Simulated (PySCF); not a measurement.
Isomers of C8H11NO, from PBE0-D3(BJ)/def2-SVP geometry optimisation, gas phase (PySCF 2.14.0). One conformer each, no zero-point energy, no frequencies.

Task: Which is lower in electronic energy at this level?
A. `[CH3:1][N:2]([CH3:3])[c:4]1[cH:5][cH:6][cH:7][cH:8][c:9]1[OH:10]` with C8–C9–O10–H -174° (2-dimethylaminophenol): A = 2213, B = 1134, C = 869.5 MHz, dipole 2.33 D
B. `[CH2:1]=[N:2][C:3]1=[CH:4][CH:5]=[CH:6][CH2:7][C@H:8]1[O:9][CH3:10]` with C1–N2–C3–C4 50°, C7–C8–O9–C10 -165°, C3–C4–C5–C6 12°, C5–C6–C7–C8 -30°, C6–C7–C8–O9 -78°, N2–C3–C8–C7 156°: A = 1657, B = 1355, C = 880.7 MHz, dipole 1.74 D

Result: A. That is `CN(C)c1ccccc1O` (2-dimethylaminophenol), 46.0 kcal/mol below the other.

```
             SMILES                                                        mapped SMILES      E (Eh)  relative (kcal/mol)  relative (kJ/mol)  dipole (D)
     CN(C)c1ccccc1O     [CH3:1][N:2]([CH3:3])[c:4]1[cH:5][cH:6][cH:7][cH:8][c:9]1[OH:10]  -440.63100                  0.0                0.0        2.33
C=NC1=CC=CC[C@H]1OC  [CH2:1]=[N:2][C:3]1=[CH:4][CH:5]=[CH:6][CH2:7][C@H:8]1[O:9][CH3:10]  -440.55762                 46.0              192.7        1.74
```

As drawn, the lower has an aromatic ring and an O–H bond, which the higher lacks; the higher has a C=N bond and a C=C bond outside aromatic rings, which the lower lacks.

Time and hardware: of two timed runs behind this (PBE0-D3(BJ)/def2-SVP geometry optimisation; inputs of 21 atoms), the shorter took 3.2 min of wall time and the longer 4.6 min, on one thread of Arm Neoverse V1 (where recorded). Some hosts were shared with other jobs, which can slow a run.
